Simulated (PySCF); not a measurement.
Computed with M06-2X/def2-TZVP // PBE0-D3(BJ)/def2-SVP (PySCF). Gas-phase values, no solvent. Delta-SCF ions had no search for a lower state. Excitations are Tamm–Dancoff values on a coarser integration grid. The basis has no diffuse functions, so Rydberg states are missing or too high.

Reference species (SMILES): `Clc1ccc2cccccc1-2` (neutral, multiplicity 1).

brightest of the four lowest singlets (TDA): 5.56 eV
LUMO: -1.68 eV
HOMO: -6.68 eV
vertical electron affinity (Delta-SCF): 0.86 eV

Changed species: `Clc1cc2cccccc-2c1`.

Predict the effect on the brightest of the four lowest singlets (TDA), LUMO, HOMO and vertical electron affinity (Delta-SCF).

the brightest of the four lowest singlets (TDA) goes up by 0.05 eV, to 5.61 eV; the LUMO rises by 0.04 eV, to -1.64 eV; the HOMO falls by 0.29 eV, to -6.97 eV; the vertical electron affinity (Delta-SCF) falls by 0.03 eV, to 0.83 eV.
